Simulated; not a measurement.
Geometry optimisation, DFT PBE, scalar-relativistic, plane waves, PAW.

Input file:

```yaml
crystal:
  lattice:
    - [10.04, 0.0, 0.0]
    - [-5.02, 8.694895, 0.0]
    - [0.0, 0.0, 12.0]
  atoms:
    - { symbol: B, position: [0.0, 0.0, 0.0833333] }
    - { symbol: "N", position: [0.1666667, 0.0833333, 0.0833333] }
    - { symbol: B, position: [0.0, 0.25, 0.0833333] }
    - { symbol: "N", position: [0.1666667, 0.3333333, 0.0833333] }
    - { symbol: B, position: [0.0, 0.5, 0.0833333] }
    - { symbol: "N", position: [0.1666667, 0.5833333, 0.0833333] }
    - { symbol: B, position: [0.0, 0.75, 0.0833333] }
    - { symbol: "N", position: [0.1666667, 0.8333333, 0.0833333] }
    - { symbol: B, position: [0.25, 0.0, 0.0833333] }
    - { symbol: "N", position: [0.4166667, 0.0833333, 0.0833333] }
    - { symbol: B, position: [0.25, 0.25, 0.0833333] }
    - { symbol: "N", position: [0.4166667, 0.3333333, 0.0833333] }
    - { symbol: B, position: [0.25, 0.5, 0.0833333] }
    - { symbol: "N", position: [0.4166667, 0.5833333, 0.0833333] }
    - { symbol: B, position: [0.25, 0.75, 0.0833333] }
    - { symbol: "N", position: [0.4166667, 0.8333333, 0.0833333] }
    - { symbol: B, position: [0.5, 0.0, 0.0833333] }
    - { symbol: "N", position: [0.6666667, 0.0833333, 0.0833333] }
    - { symbol: B, position: [0.5, 0.25, 0.0833333] }
    - { symbol: "N", position: [0.6666667, 0.3333333, 0.0833333] }
    - { symbol: B, position: [0.5, 0.5, 0.0833333] }
    - { symbol: "N", position: [0.6666667, 0.5833333, 0.0833333] }
    - { symbol: B, position: [0.5, 0.75, 0.0833333] }
    - { symbol: "N", position: [0.6666667, 0.8333333, 0.0833333] }
    - { symbol: B, position: [0.75, 0.0, 0.0833333] }
    - { symbol: "N", position: [0.9166667, 0.0833333, 0.0833333] }
    - { symbol: B, position: [0.75, 0.25, 0.0833333] }
    - { symbol: "N", position: [0.9166667, 0.3333333, 0.0833333] }
    - { symbol: B, position: [0.75, 0.5, 0.0833333] }
    - { symbol: "N", position: [0.9166667, 0.5833333, 0.0833333] }
    - { symbol: B, position: [0.75, 0.75, 0.0833333] }
    - { symbol: "N", position: [0.9166667, 0.8333333, 0.0833333] }
    - { symbol: B, position: [0.0453037, 0.1883504, 0.2025], spin: 1.0 }
magnetization:
  spin_polarized: true
basis:
  ecutwfc: 420.0
kpoints:
  mp_grid: { grid: [1, 1, 1] }
hamiltonian:
  xc: pbe
scf:
  occupations: { method: gaussian, width: 0.05 }
  lower_state_search: "off"
relax:
  f_tol: 0.03
  max_steps: 60
  adjacent_minimum: "off"
```

Run as:

```bash
$ dft run input.yaml --threads 2 --pin off --max-ram 5120MiB --backend cpu --events-out ev --progress --plain --runs-dir out
```

Where does it end, and by what steps?

The run converged. Limits of this set-up: coarse k mesh, slab without dipole correction. After 12 steps the energy has fallen by 1.115 eV; B33 moved furthest, 0.96 Å.

| step | energy less start (eV) | largest force component (eV/Å) | accepted |
| --- | --- | --- | --- |
| 0 | 0.0000 | 3.074 | yes |
| 1 | -0.5601 | 1.781 | yes |
| 2 | -0.7868 | 0.462 | yes |
| 3 | -0.8819 | 0.334 | yes |
| 4 | -0.9562 | 0.261 | yes |
| 5 | -1.0281 | 0.410 | yes |
| 6 | -1.0923 | 0.273 | yes |
| 7 | -1.1077 | 0.178 | yes |
| 8 | -1.1100 | 0.197 | yes |
| 9 | -1.1094 | 0.292 | no |
| 10 | -1.1140 | 0.144 | yes |
| 11 | -1.1150 | 0.040 | yes |
| 12 | -1.1151 | 0.011 | yes |

```xyz
33
Lattice="10.0400 0.0000 0.0000 -5.0200 8.6949 0.0000 0.0000 0.0000 12.0000" Properties=species:S:1:pos:R:3
B 0.056 -0.015 1.044
N 1.277 0.738 1.029
B -1.232 2.257 1.398
N 0.040 2.931 1.083
B -2.490 4.365 0.988
N -1.232 5.091 0.990
B -3.735 6.530 0.916
N -2.486 7.262 0.944
B 2.537 0.013 0.972
N 3.788 0.739 0.962
B 1.275 2.203 1.017
N 2.534 2.913 0.926
B 0.027 4.365 0.988
N 1.280 5.089 0.906
B -1.232 6.533 0.954
N 0.022 7.262 0.943
B 5.039 0.013 0.972
N 6.300 0.738 1.029
B 3.788 2.190 0.935
N 5.042 2.913 0.926
B 2.532 4.362 0.908
N 3.788 5.087 0.900
B 1.271 6.530 0.916
N 2.530 7.254 0.928
B 7.521 -0.015 1.044
N 8.808 0.699 1.247
B 6.302 2.203 1.017
N 7.537 2.931 1.083
B 5.044 4.362 0.908
N 6.297 5.089 0.906
B 3.788 6.529 0.921
N 5.047 7.254 0.928
B -1.232 1.152 2.800
```

Whether the end is a true minimum wasn't checked by a vibrational analysis.

Run time: 94 s on 2 threads of Intel(R) Xeon(R) Platinum 8488C (Sapphire Rapids), with other jobs on the host, peak memory 1.2 GiB.
